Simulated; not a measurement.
C2H5BO2S (`OB1OCCS1`). Charge 0, multiplicity 1.

```xyz
11

O     0.6112   -2.5912   -0.0700
B     0.3872   -1.2610    0.0271
O    -0.7350   -0.6608   -0.4765
C    -0.8562    0.6966   -0.0755
C     0.5308    1.2731    0.1596
S     1.5309   -0.0959    0.8283
H    -0.1244   -3.0541   -0.4804
H    -1.4469    0.7354    0.8460
H    -1.3919    1.2382   -0.8578
H     0.9866    1.6196   -0.7697
H     0.5077    2.1002    0.8689
```

(1) List the harmonic frequencies (cm⁻¹, unscaled) at PBE0-D4/def2-TZVP. (An estimate is asked.)

(2) Is this a minimum?

(3) Give the ideal-gas thermochemistry at 298.15 K and 1 bar (rigid rotor, harmonic oscillator; point group C1, symmetry number 1).

(4) Rotational constants (cm⁻¹)?

Results:

(1) The calculation gave: 154, 217, 326, 453, 475, 591, 598, 641, 720, 873, 934, 988, 1035, 1117, 1205, 1218, 1244, 1317, 1396, 1460, 1478, 1514, 3047, 3080, 3110, 3145, 3878.

(2) Yes, all 27 modes are real.

(3) Zero-point energy 216.6 kJ/mol; H(298) − E = 234.2 kJ/mol; entropy 320.0 J/(mol·K), of which translation 166.8, rotation 112.6, vibration 40.5; G(298) − E = 138.8 kJ/mol.

(4) 0.1501, 0.1018, 0.06296.

Wall-clock times of runs on this molecule (11 atoms): PBE0-D4/def2-TZVP relaxation, 20 s; PBE0-D4/def2-TZVP vibrational analysis, 2 min. They ran on 4 threads (processor not recorded). The program was a development build.
